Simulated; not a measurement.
Born–Oppenheimer molecular dynamics of CH$_{5}$BrGe (8 atoms, charge 0, multiplicity 1). It starts at the highest image of a converged band. Of that band: Neighbouring images differ by up to 1.6 eV, so the band resolves the path poorly. A vibrational analysis at the climbing image gives one clearly imaginary mode, 204i cm⁻¹: a first-order saddle point.

Theory: RKS PBE-D4/def2-SVP.

- ensemble: NVE (velocity Verlet)
- time step: 0.5 fs
- steps asked: 200
- starting velocities drawn for: 100 K
- seed: 4071

Frames 5 fs apart, positions in Å, forces in eV/Å.

Velocities at 0.0 fs (Å/ps):

```
Ge 0.69 0.02 0.08
Br -0.47 -0.06 0.33
C 1.87 -0.62 -0.54
H -12.53 -3.00 -16.80
H -3.57 17.14 0.81
H 7.01 -0.04 1.15
H -5.17 -4.87 -9.26
H -20.63 1.89 -1.54
```

```xyz
8
Properties=species:S:1:pos:R:3:forces:R:3 time_fs=0.0 energy_less_start_eV=0.000 T=100
Ge -1.111 -0.517 -0.179 0.04 -0.02 -0.02
Br 2.512 -0.466 -0.965 -0.02 0.00 0.00
C 0.086 0.693 0.560 -0.01 0.01 0.01
H 1.133 0.262 -0.040 0.01 0.01 0.01
H -1.653 -0.323 -1.611 -0.01 0.00 0.01
H -1.205 -1.964 0.350 -0.01 0.01 0.00
H 0.278 0.574 1.641 0.01 -0.01 0.01
H -0.040 1.743 0.244 0.00 0.01 -0.01
8
Properties=species:S:1:pos:R:3:forces:R:3 time_fs=5.0 energy_less_start_eV=0.034 T=56
Ge -1.108 -0.517 -0.179 -0.12 -0.03 -0.11
Br 2.510 -0.467 -0.963 -0.01 -0.05 -0.07
C 0.092 0.692 0.554 -0.49 0.08 -0.13
H 1.080 0.255 -0.114 0.22 0.16 0.20
H -1.669 -0.244 -1.599 0.02 -0.15 0.11
H -1.173 -1.965 0.351 -0.05 -0.03 -0.11
H 0.268 0.547 1.632 0.20 0.07 0.01
H -0.130 1.732 0.245 0.24 -0.04 0.09
8
Properties=species:S:1:pos:R:3:forces:R:3 time_fs=10.0 energy_less_start_eV=0.045 T=43
Ge -1.105 -0.517 -0.179 -0.10 -0.14 0.04
Br 2.507 -0.467 -0.962 0.00 -0.04 -0.09
C 0.090 0.692 0.545 -0.35 -0.07 0.22
H 1.075 0.283 -0.145 0.21 0.14 0.21
H -1.685 -0.197 -1.568 -0.08 -0.15 -0.08
H -1.151 -1.974 0.328 -0.06 -0.04 -0.13
H 0.301 0.536 1.622 0.16 0.09 -0.19
H -0.169 1.723 0.264 0.23 0.21 0.02
8
Properties=species:S:1:pos:R:3:forces:R:3 time_fs=15.0 energy_less_start_eV=0.019 T=76
Ge -1.102 -0.518 -0.179 -0.11 -0.18 -0.09
Br 2.505 -0.468 -0.961 0.00 0.01 -0.05
C 0.081 0.692 0.540 0.04 0.51 0.01
H 1.117 0.342 -0.129 0.01 -0.05 0.03
H -1.717 -0.186 -1.551 -0.08 -0.10 -0.05
H -1.144 -1.991 0.275 -0.03 -0.01 -0.06
H 0.372 0.543 1.588 0.03 -0.04 0.19
H -0.154 1.747 0.289 0.14 -0.13 0.02
8
Properties=species:S:1:pos:R:3:forces:R:3 time_fs=20.0 energy_less_start_eV=0.039 T=50
Ge -1.100 -0.519 -0.179 -0.15 -0.10 -0.30
Br 2.503 -0.468 -0.960 -0.01 0.08 0.01
C 0.074 0.700 0.536 0.70 0.16 0.60
H 1.162 0.388 -0.106 -0.16 -0.25 -0.16
H -1.766 -0.199 -1.542 0.02 -0.04 0.12
H -1.143 -2.011 0.208 0.04 0.03 0.05
H 0.441 0.543 1.576 -0.31 -0.05 -0.21
H -0.111 1.761 0.316 -0.13 0.16 -0.11
8
Properties=species:S:1:pos:R:3:forces:R:3 time_fs=25.0 energy_less_start_eV=0.045 T=42
Ge -1.098 -0.520 -0.180 0.02 0.10 -0.11
Br 2.500 -0.469 -0.959 0.00 0.08 0.01
C 0.078 0.713 0.541 0.27 0.24 -0.30
H 1.173 0.381 -0.117 -0.17 -0.22 -0.15
H -1.813 -0.219 -1.512 -0.01 0.08 -0.02
H -1.133 -2.025 0.152 0.10 0.03 0.14
H 0.454 0.528 1.550 -0.08 -0.09 0.44
H -0.092 1.788 0.323 -0.12 -0.24 -0.01
8
Properties=species:S:1:pos:R:3:forces:R:3 time_fs=30.0 energy_less_start_eV=0.035 T=55
Ge -1.096 -0.521 -0.182 0.09 0.32 0.08
Br 2.498 -0.469 -0.958 0.03 0.01 -0.06
C 0.089 0.727 0.543 0.07 -0.82 0.27
H 1.145 0.327 -0.162 -0.06 0.02 0.05
H -1.862 -0.223 -1.485 0.02 0.09 -0.07
H -1.099 -2.032 0.127 0.12 0.03 0.14
H 0.434 0.502 1.583 -0.19 0.18 -0.40
H -0.101 1.786 0.323 -0.08 0.17 -0.02
8
Properties=species:S:1:pos:R:3:forces:R:3 time_fs=35.0 energy_less_start_eV=0.051 T=34
Ge -1.094 -0.521 -0.183 -0.01 0.40 0.08
Br 2.495 -0.469 -0.957 0.05 -0.06 -0.11
C 0.099 0.729 0.547 -0.71 -0.35 -0.80
H 1.104 0.277 -0.193 0.09 0.24 0.22
H -1.904 -0.206 -1.471 0.15 -0.01 0.06
H -1.039 -2.031 0.134 0.06 0.04 0.06
H 0.387 0.505 1.574 0.26 0.00 0.43
H -0.125 1.795 0.324 0.11 -0.26 0.05
8
Properties=species:S:1:pos:R:3:forces:R:3 time_fs=40.0 energy_less_start_eV=0.046 T=41
Ge -1.091 -0.520 -0.184 0.00 0.16 0.21
Br 2.493 -0.469 -0.956 0.06 -0.08 -0.13
C 0.098 0.722 0.540 -0.30 -0.64 0.44
H 1.082 0.280 -0.175 0.16 0.25 0.21
H -1.915 -0.191 -1.447 0.06 -0.05 -0.07
H -0.964 -2.020 0.156 -0.03 0.03 -0.02
H 0.380 0.519 1.605 0.01 0.08 -0.54
H -0.130 1.774 0.330 0.03 0.24 -0.10
8
Properties=species:S:1:pos:R:3:forces:R:3 time_fs=45.0 energy_less_start_eV=0.036 T=53
Ge -1.089 -0.518 -0.184 0.03 -0.16 0.13
Br 2.491 -0.470 -0.956 0.08 -0.05 -0.11
C 0.089 0.706 0.537 -0.25 0.73 -0.29
H 1.097 0.338 -0.113 0.12 0.01 -0.05
H -1.911 -0.186 -1.439 -0.02 -0.05 -0.13
H -0.897 -2.004 0.172 -0.14 -0.05 -0.06
H 0.388 0.542 1.571 0.14 -0.18 0.51
H -0.124 1.775 0.321 0.04 -0.25 0.00
8
Properties=species:S:1:pos:R:3:forces:R:3 time_fs=50.0 energy_less_start_eV=0.063 T=19
Ge -1.087 -0.517 -0.184 -0.06 -0.39 -0.18
Br 2.489 -0.470 -0.956 0.07 0.01 -0.06
C 0.078 0.700 0.534 0.62 0.43 0.89
H 1.139 0.398 -0.061 -0.04 -0.26 -0.24
H -1.907 -0.195 -1.456 0.06 -0.08 0.05
H -0.862 -1.998 0.175 -0.19 -0.06 -0.06
H 0.409 0.536 1.592 -0.31 0.01 -0.40
H -0.116 1.753 0.308 -0.15 0.33 0.00
8
Properties=species:S:1:pos:R:3:forces:R:3 time_fs=55.0 energy_less_start_eV=0.054 T=30
Ge -1.085 -0.517 -0.185 0.07 -0.36 -0.13
Br 2.488 -0.471 -0.956 0.05 0.06 -0.02
C 0.076 0.705 0.543 0.21 0.88 -0.36
H 1.171 0.403 -0.062 -0.22 -0.25 -0.17
H -1.892 -0.222 -1.467 0.02 -0.02 0.00
H -0.873 -2.004 0.166 -0.17 -0.02 -0.02
H 0.380 0.524 1.574 0.03 -0.04 0.52
H -0.133 1.772 0.302 0.01 -0.24 0.19
```

Of the whole run (100 fs, mean temperature of the second half 110 K): The conserved energy stayed within 0.032 meV per atom of its start (net change 0.011 meV per atom), so the integration is sound. A run of 0.1 ps of so small a system gives no equilibrium averages. The orbitals stay closed-shell, which can raise the energy where a bond breaks towards radicals; this wasn't checked here.

Time of the run: 5.9 min on 2 threads of Arm Neoverse V1 (shared host), peak memory 0.31 GiB.
